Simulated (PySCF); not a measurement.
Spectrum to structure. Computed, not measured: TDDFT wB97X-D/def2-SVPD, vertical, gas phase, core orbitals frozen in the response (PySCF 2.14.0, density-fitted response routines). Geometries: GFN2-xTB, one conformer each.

```csv
state,λ (nm),f
S1,157.7,0.0003
S2,150.0,0.0035
S3,148.9,0.0024
S4,132.7,0.012
S5,129.7,0.011
S6,128.0,0.042
S7,127.0,0.035
S8,117.0,0.233
```

Triplets computed (Tamm–Dancoff): 6.59, 7.22, 7.25 eV.

Orbital energies (eV): HOMO-3 -13.50, HOMO-2 -12.77, HOMO-1 -12.05, HOMO -12.01, LUMO 1.78, LUMO+1 2.03, LUMO+2 2.49.

Task: Which candidate is it?
A. `C=Cn1cpcn1`
B. `C[C@H](C#N)C(F)(F)F`
C. `C=Cc1[nH]ncp1`
D. `C1=NN(C2CC2)C=P1`

Result: B. Its S1, at 7.86 eV, is the highest among the candidates; the nearest of the others has S1 at 5.68 eV. S1 is HOMO→LUMO+1 (61%), HOMO-1→LUMO+1 (9%). Löwdin shares by element: HOMO carbon 49% or more, nitrogen 46%; LUMO carbon 46% or more, hydrogen 15% or more (atoms not listed hold the other 39%). At the same level the other candidates give, for their lowest levels:
- `C=Cn1cpcn1`: 247 nm (f 0.312); 230 nm (f 0.006); 213 nm (f 0.006); 198 nm (f 0.003); 198 nm (f 0.236); T1 3.53 eV; HOMO -8.52, LUMO 0.41 eV
- `c1nn(C2CC2)cp1`: 218 nm (f 0.165); 215 nm (f 0.015); 204 nm (f 0.008); 195 nm (f 0.000); 190 nm (f 0.002); T1 3.92 eV; HOMO -8.65, LUMO 1.14 eV
- `C=Cc1[nH]ncp1`: 274 nm (f 0.214); 237 nm (f 0.009); 223 nm (f 0.038); 201 nm (f 0.001); 196 nm (f 0.274); T1 2.87 eV; HOMO -8.29, LUMO 0.09 eV

The values belong to the conformer `[CH3:1][C@H:2]([C:3]#[N:4])[C:5]([F:6])([F:7])[F:8]`: C1–C2–C5–F6 59°.

Cost: 4 timed runs behind this (TDDFT wB97X-D/def2-SVPD; inputs of 12 to 15 atoms) took 32 s to 1.8 min of wall time each, on one thread of Arm Neoverse V1 (where recorded). Some hosts were shared, so the times are rough.
